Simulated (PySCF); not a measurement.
Fill in the blanks.

Species: C₆H₉FSSi.
SMILES: `C(#C)[C@H]1[C@](CF)(C1)S[SiH3]`

Conformer (atom-mapped SMILES and torsion angles): `[CH:1]#[C:2][C@@H:3]1[CH2:4][C@:5]1([CH2:6][F:7])[S:8][SiH3:9]`: C4–C5–C6–F7 137°, C4–C5–S8–Si9 -147°.

```tsv
property	level	value
point group of the GFN2-xTB geometry	GFN2-xTB	?
rotational constants A, B, C of the GFN2-xTB geometry	GFN2-xTB	?
dipole moment	PBE0/pcSseg-1	1.46 D
HOMO energy	PBE0/pcSseg-1	?
LUMO energy	PBE0/pcSseg-1	?
13C chemical shifts (computed TMS as zero) by class	GIAO PBE0/pcSseg-1	?
1H chemical shifts (computed TMS as zero) by class	GIAO PBE0/pcSseg-1	?
isotropic shieldings of nuclei other than C and H, by class	GIAO PBE0/pcSseg-1	?
```

Gas-phase values; electronic properties from PySCF, density fitting. The structure is a single GFN2-xTB conformer in the gas phase; no vibrational or solvent corrections. NMR classes are plain means over equivalent atoms (diastereotopic ones count apart unless rotation or inversion swaps them), as if these changed places fast; in this geometry the members of some classes differ.

Question: Give the 1H chemical shifts (computed TMS as zero) by class.

Answer: 5.52 (1 H), 4.75 (3 H), 4.18 (1 H), 1.94 (1 H), 1.39 (1 H), 1.12 (1 H), 1.07 (1 H) ppm.

Question: Give the 13C chemical shifts (computed TMS as zero) by class.

Answer: 98.3 (1 C), 88.6 (1 C), 76.1 (1 C), 38.9 (1 C), 27.2 (1 C), 16.0 (1 C) ppm.

Question: What is the HOMO energy?

Answer: -6.86 eV.

Question: The rotational constants A, B, C of the GFN2-xTB geometry?

Answer: 1.299, 1.132, 0.839 GHz.

Question: Give the isotropic shieldings of nuclei other than C and H, by class.

Answer: 405 (1 F), 401 (1 Si), 620 (1 S) ppm.

Question: The LUMO energy?

Answer: 0.42 eV.

Question: Give the point group of the GFN2-xTB geometry.

Answer: C1.

The rotational constants make it an asymmetric top with κ = (2B − A − C)/(A − C) = 0.28, nearer the oblate limit (+1). In atomic units the dipole is 0.58 e·bohr (1 au = 2.5417 D). With B = h/(8π²I), that is 505.379 GHz u Å² over I, the principal moments of inertia are 389.2, 446.4 and 602.3 u Å² (most abundant isotopes); the inertial defect Ic − Ia − Ib is -233.3 u Å² (zero for a rigid planar frame, negative otherwise).

For the NMR shielding job (PBE0/pcSseg-1), time: 67 s. Hardware: one thread, Arm Neoverse N1, shared host.
